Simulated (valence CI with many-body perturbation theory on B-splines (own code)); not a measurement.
## Ac LVI: electric-dipole lines

Computed by configuration interaction combined with many-body perturbation theory (CI+MBPT): six valence electrons over a frozen Dirac-Fock core [Ar] 3d10, a basis of 9 s, 9 p, 8 d, 6 f, 3 g, 1 h functions for each j, with the one-electron correlation potential Σ1, the two-electron term Σ2, the three-electron term Σ3, Breit, model QED; selected CI, second order for the rest, scaled by the run's own slope (own B-spline code, finite nucleus).

The last digits are not significant, and no measured levels were compared; by estimate large intervals hold to a few tenths of a per cent, small ones and those within an open d or f shell to about a per cent. Among the levels kept, up to 630 cm⁻¹ of a level comes from second order outside the variational space, and about a tenth of that is noise between levels of different J, which matters for small intervals.

Lines 1 to 50 of 164 in falling wavelength, among levels below 534.16 eV, chosen from the strongest by gf and those to the six lowest levels. Wavelengths and rates use the calculated energies. Electric multipoles are in the length gauge with retardation, E1 and E2 with the static RPA response of the core. Weak lines are less certain than strong ones. Lines between different terms over intervals too small for the method are left out, as are lines whose strength nearly cancels. The highest levels of a list are the least certain.

Levels are named by their leading jj configuration (3d3/2^4 stands for four electrons in 3d with j = 3/2), which in mixed levels can hold well under half, so a name can repeat and another be missing. Letters in brackets count levels of one name in rising energy.

```tsv
λ vac (Å)	Upper	Lower	A (s⁻¹)	S (a.u.)
2818	(4s^2 4p1/2 4p3/2^2 4d5/2) J=5	(4s^2 4p1/2^2 4p3/2 4f5/2) J=4	3.36e+03	4.09e-04
1932	(4s^2 4p1/2^2 4p3/2 4f7/2) J=5	(4s^2 4p1/2 4p3/2^2 4d5/2) J=5	1.04e+04	4.08e-04
1482	(4s^2 4p1/2^2 4p3/2 4f7/2) J=3	(4s^2 4p1/2 4p3/2^2 4d5/2) J=4 [b]	2.85e+04	3.20e-04
1265	(4s^2 4p1/2^2 4p3/2 4d5/2) J=2	(4s^2 4p1/2 4p3/2^3) J=2	4.47e+04	2.23e-04
1022	(4s^2 4p1/2^2 4p3/2 4f5/2) J=2	(4s^2 4p1/2 4p3/2^2 4d3/2) J=1 [c]	5.22e+04	1.38e-04
803.4	(4s^2 4p1/2^2 4p3/2 4d5/2) J=2	(4s^2 4p1/2 4p3/2^3) J=1	9.49e+04	1.21e-04
773.6	(4s^2 4p1/2^2 4p3/2 4f7/2) J=5	(4s^2 4p1/2 4p3/2^2 4d5/2) J=4 [a]	5.31e+04	1.33e-04
763.0	(4s^2 4p1/2^2 4p3/2 4f7/2) J=4	(4s^2 4p1/2 4p3/2^2 4d5/2) J=3 [a]	5.91e+04	1.17e-04
602.9	(4s^2 4p1/2^2 4p3/2 4f5/2) J=3	(4s^2 4p1/2 4p3/2^2 4d3/2) J=3 [b]	2.51e+05	1.90e-04
493.0	(4s^2 4p1/2^2 4p3/2 4f5/2) J=2	(4s^2 4p1/2 4p3/2^2 4d3/2) J=3 [b]	3.32e+05	9.83e-05
481.8	(4s^2 4p1/2^2 4p3/2 4f5/2) J=1	(4s^2 4p1/2 4p3/2^2 4d3/2) J=2 [c]	1.08e+06	1.78e-04
435.6	(4s^2 4p1/2^2 4p3/2 4d5/2) J=1	(4s^2 4p1/2 4p3/2^3) J=2	6.96e+05	8.52e-05
434.0	(4s^2 4p3/2^4) J=0	(4s^2 4p1/2 4p3/2^2 4d3/2) J=1 [b]	1.45e+06	5.85e-05
422.6	(4s^2 4p1/2^2 4d3/2 4d5/2) J=2	(4s^2 4p1/2 4p3/2^2 4d3/2) J=2 [a]	3.93e+05	7.32e-05
413.5	(4s^2 4p1/2^2 4p3/2 4f5/2) J=4	(4s^2 4p1/2 4p3/2^2 4d3/2) J=3 [b]	1.63e+06	5.11e-04
381.6	(4s^2 4p1/2^2 4d3/2 4d5/2) J=1	(4s^2 4p1/2 4p3/2^2 4d3/2) J=1 [a]	7.39e+05	6.08e-05
375.0	(4s^2 4p1/2 4p3/2^2 4d5/2) J=4 [b]	(4s^2 4p1/2^2 4d3/2 4d5/2) J=4	5.04e+05	1.18e-04
353.2	(4s^2 4p1/2 4p3/2^2 4d5/2) J=5	(4s^2 4p1/2^2 4d3/2 4d5/2) J=4	2.27e+06	5.43e-04
343.7	(4s^2 4p1/2^2 4p3/2 4f5/2) J=2	(4s^2 4p1/2 4p3/2^2 4d3/2) J=2 [b]	3.37e+06	3.37e-04
337.6	(4s^2 4p1/2 4p3/2^2 4d5/2) J=4 [b]	(4s^2 4p1/2^2 4d3/2 4d5/2) J=3	1.64e+06	2.81e-04
322.1	(4s^2 4p1/2^2 4p3/2 4f5/2) J=1	(4s^2 4p1/2 4p3/2^2 4d3/2) J=2 [b]	1.05e+07	5.20e-04
318.2	(4s^2 4p1/2^2 4p3/2 4f5/2) J=3	(4s^2 4p1/2 4p3/2^2 4d3/2) J=4	2.07e+07	2.31e-03
312.6	(4s^2 4p1/2 4p3/2^2 4d3/2) J=3 [a]	(4s^2 4p1/2^2 4d3/2^2) J=2	1.75e+06	1.85e-04
311.6	(4s^2 4p1/2 4p3/2^3) J=1	(4s^2 4p1/2^2 4p3/2 4d3/2) J=1	4.43e+05	1.99e-05
304.6	(4s^2 4p1/2 4p3/2^3) J=1	(4s^2 4p1/2^2 4p3/2 4d3/2) J=0	4.65e+05	1.95e-05
282.5	(4s^2 4p1/2^2 4p3/2 4f5/2) J=3	(4s^2 4p1/2 4p3/2^2 4d3/2) J=3 [a]	2.87e+06	2.23e-04
277.9	(4s^2 4p1/2 4p3/2^3) J=1	(4s^2 4p1/2^2 4p3/2 4d3/2) J=2	2.47e+05	7.86e-06
276.1	(4s^2 4p1/2 4p3/2^3) J=2	(4s^2 4p1/2^2 4p3/2 4d3/2) J=3	2.06e+05	1.07e-05
273.0	(4s^2 4p1/2 4p3/2^3) J=2	(4s^2 4p1/2^2 4p3/2 4d3/2) J=1	4.09e+06	2.05e-04
256.3	(4s^2 4p1/2^2 4p3/2 4f5/2) J=4	(4s^2 4p1/2 4p3/2^2 4d3/2) J=4	1.97e+07	1.47e-03
255.8	(4s^2 4p1/2^2 4p3/2 4f5/2) J=2	(4s^2 4p1/2 4p3/2^2 4d3/2) J=3 [a]	2.26e+07	9.34e-04
246.7	(4s^2 4p1/2 4p3/2^3) J=2	(4s^2 4p1/2^2 4p3/2 4d3/2) J=2	2.16e+06	8.02e-05
232.6	(4s^2 4p1/2^2 4p3/2 4f5/2) J=4	(4s^2 4p1/2 4p3/2^2 4d3/2) J=3 [a]	1.46e+06	8.18e-05
226.8	(4s^2 4p1/2 4p3/2^2 4d3/2) J=1 [b]	(4s^2 4p1/2^2 4d3/2^2) J=0	4.90e+06	8.46e-05
221.5	(4s^2 4p1/2^2 4p3/2 4f5/2) J=1	(4s^2 4p1/2 4p3/2^2 4d3/2) J=2 [a]	8.38e+06	1.35e-04
206.3	(4s^2 4p1/2^2 4p3/2 4f7/2) J=2	(4s^2 4p1/2 4p3/2^2 4d3/2) J=2 [b]	3.78e+06	8.18e-05
196.8	(4s^2 4p1/2 4p3/2^2 4d3/2) J=3 [b]	(4s^2 4p1/2^2 4d3/2^2) J=2	5.01e+06	1.32e-04
193.6	(4s^2 4p1/2^2 4p3/2 4f7/2) J=3	(4s^2 4p1/2 4p3/2^2 4d3/2) J=3 [a]	6.31e+06	1.58e-04
191.3	(4s^2 4p1/2 4p3/2^2 4d3/2) J=2 [c]	(4s^2 4p1/2^2 4d3/2^2) J=2	4.92e+06	8.50e-05
179.4	(4s^2 4p1/2^2 4p3/2 4f7/2) J=3	(4s^2 4p1/2 4p3/2^2 4d3/2) J=2 [a]	3.62e+06	7.21e-05
131.3	(4s^2 4p1/2^2 4p3/2 4f5/2) J=2	(4s 4p1/2^2 4p3/2^3) J=1	6.47e+07	3.62e-04
128.0	(4s^2 4p1/2^2 4p3/2 4f5/2) J=1	(4s 4p1/2^2 4p3/2^3) J=1	3.72e+07	1.16e-04
122.0	(4s^2 4p3/2^4) J=0	(4s 4p1/2^2 4p3/2^3) J=1	1.88e+08	1.69e-04
116.8	(4s^2 4p1/2^2 4p3/2 4f5/2) J=3	(4s 4p1/2^2 4p3/2^3) J=2	1.29e+07	7.12e-05
112.0	(4s^2 4p1/2^2 4p3/2 4f5/2) J=2	(4s 4p1/2^2 4p3/2^3) J=2	3.63e+07	1.26e-04
109.6	(4s^2 4p1/2^2 4p3/2 4f5/2) J=1	(4s 4p1/2^2 4p3/2^3) J=2	8.48e+06	1.65e-05
104.7	(4s^2 4p1/2^2 4p3/2 4f7/2) J=2	(4s 4p1/2^2 4p3/2^3) J=1	1.19e+07	3.37e-05
98.17	(4s^2 4p1/2^2 4p3/2 4f7/2) J=3	(4s 4p1/2^2 4p3/2^3) J=2	9.95e+07	3.25e-04
92.76	(4s^2 4p1/2^2 4d3/2^2) J=2	(4s^2 4p1/2^2 4p3/2 4d5/2) J=1	7.59e+07	1.50e-04
92.00	(4s^2 4p1/2^2 4p3/2 4f7/2) J=2	(4s 4p1/2^2 4p3/2^3) J=2	1.70e+07	3.27e-05
```

Time and hardware: the calculation behind this needed 15 min (wall time) on one thread of Intel Xeon at 2.3 GHz. The host was shared with other jobs, which can slow a run.
